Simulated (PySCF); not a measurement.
ClIn, singlet, at a GFN2-xTB geometry (such geometries of metal compounds can be far from the true shape) (core potentials on In); HF/def2-SVP, C-PCM(water) run with PySCF.

The PySCF input:
```python
from pyscf import gto, scf, solvent

mol = gto.Mole()
mol.atom = '''
    In   -0.00000000   -0.00000000   -0.61487643
    Cl    0.00000000    0.00000000    1.77229090
'''
mol.basis = 'def2-svp'
mol.ecp = {'In': 'def2-svp'}
mol.verbose = 4
mol.build()

mf = scf.RHF(mol)
mf = mf.PCM()
mf.with_solvent.method = 'C-PCM'
mf.with_solvent.eps = 78.3553
mf.kernel()
```

Task: Write the output that PySCF gives for this input, abridged.

Result: 
```
PySCF version 2.14.0

[INPUT] verbose = 4
[INPUT] num. atoms = 2
[INPUT] num. electrons = 38
[INPUT] charge = 0
[INPUT] spin (= nelec alpha-beta = 2S) = 0
[INPUT] symmetry False subgroup None
[INPUT] Mole.unit = angstrom
[INPUT] Symbol           X                Y                Z      unit          X                Y                Z       unit  Magmom
[INPUT]  1 In     0.000000000000   0.000000000000  -0.614876430000 AA    0.000000000000   0.000000000000  -1.161948053150 Bohr   0.0
[INPUT]  2 Cl     0.000000000000   0.000000000000   1.772290900000 AA    0.000000000000   0.000000000000   3.349144414059 Bohr   0.0

nuclear repulsion = 79.1382581037752
number of shells = 18
number of NR pGTOs = 97
number of NR cGTOs = 44
basis = def2-svp
ecp = {'In': 'def2-svp'}

******** <class 'pyscf.solvent._attach_solvent.PCMRHF'> ********
method = PCMRHF
initial guess = minao
damping factor = 0
level_shift factor = 0
DIIS = <class 'pyscf.scf.diis.CDIIS'>
diis_start_cycle = 1
diis_space = 8
diis_damp = 0
SCF conv_tol = 1e-09
SCF conv_tol_grad = None
SCF max_cycles = 50
direct_scf = True
direct_scf_tol = 1e-13
******** <class 'pyscf.solvent.pcm.PCM'> (In testing) ********

WARN: PCM is an experimental feature. It is still in testing.
Features and APIs may be changed in the future.

lebedev_order = 29 (302 grids per sphere)
eps = 78.3553
frozen = False
Set gradient conv threshold to 3.16228e-05
Initial guess from minao.
PCM E_diel = -0.208287512405134
Solvent Energy = -0.208287512405134
init E= -627.252918797533
  HOMO = -0.474085542050126  LUMO = -0.143322575580065  gap/eV = 9.00052
PCM E_diel = -0.0129037541975944
Solvent Energy = -0.0129037541975944
cycle= 1 E= -648.41556203611  delta_E= -21.2  |g|= 1.07  |ddm|= 11.7
  HOMO = -0.23686111718375  LUMO = 0.0852313569568047  gap/eV = 8.76458
PCM E_diel = -0.0178299287452189
Solvent Energy = -0.0178299287452189
cycle= 2 E= -648.648131019761  delta_E= -0.233  |g|= 0.322  |ddm|= 2.57
  HOMO = -0.307760299125803  LUMO = 0.0552871898468069  gap/eV = 9.87903
PCM E_diel = -0.0157288952078927
Solvent Energy = -0.0157288952078927
cycle= 3 E= -648.659800711563  delta_E= -0.0117  |g|= 0.02  |ddm|= 0.235
  HOMO = -0.312469061042457  LUMO = 0.0529507984288799  gap/eV = 9.94358
PCM E_diel = -0.0156769954616726
Solvent Energy = -0.0156769954616726
cycle= 4 E= -648.66022943453  delta_E= -0.000429  |g|= 0.00857  |ddm|= 0.108
  HOMO = -0.313674018021999  LUMO = 0.0518380182623143  gap/eV = 9.94609
PCM E_diel = -0.0154139919941028
Solvent Energy = -0.0154139919941028
cycle= 5 E= -648.660320954704  delta_E= -9.15e-05  |g|= 0.00322  |ddm|= 0.0455
  HOMO = -0.313949858861619  LUMO = 0.0516610601734082  gap/eV = 9.94878
PCM E_diel = -0.0153402290250489
Solvent Energy = -0.0153402290250489
cycle= 6 E= -648.660334128442  delta_E= -1.32e-05  |g|= 0.000917  |ddm|= 0.0183
  HOMO = -0.313793165606675  LUMO = 0.0517416239551363  gap/eV = 9.94671
PCM E_diel = -0.015303238989789
Solvent Energy = -0.015303238989789
cycle= 7 E= -648.660335390216  delta_E= -1.26e-06  |g|= 0.000246  |ddm|= 0.00472
  HOMO = -0.313789391779437  LUMO = 0.0517440969270353  gap/eV = 9.94667
PCM E_diel = -0.0152942755201024
Solvent Energy = -0.0152942755201024
cycle= 8 E= -648.660335460739  delta_E= -7.05e-08  |g|= 2.78e-05  |ddm|= 0.00124
  HOMO = -0.313788999063071  LUMO = 0.0517436507877209  gap/eV = 9.94665
PCM E_diel = -0.0152945669638739
Solvent Energy = -0.0152945669638739
cycle= 9 E= -648.660335461468  delta_E= -7.29e-10  |g|= 7.41e-06  |ddm|= 7.88e-05
  HOMO = -0.31378851097692  LUMO = 0.0517436554088715  gap/eV = 9.94664
PCM E_diel = -0.0152946528748148
Solvent Energy = -0.0152946528748148
Extra cycle  E= -648.660335461514  delta_E= -4.57e-11  |g|= 2.71e-06  |ddm|= 1.47e-05
converged SCF energy = -648.660335461514
```
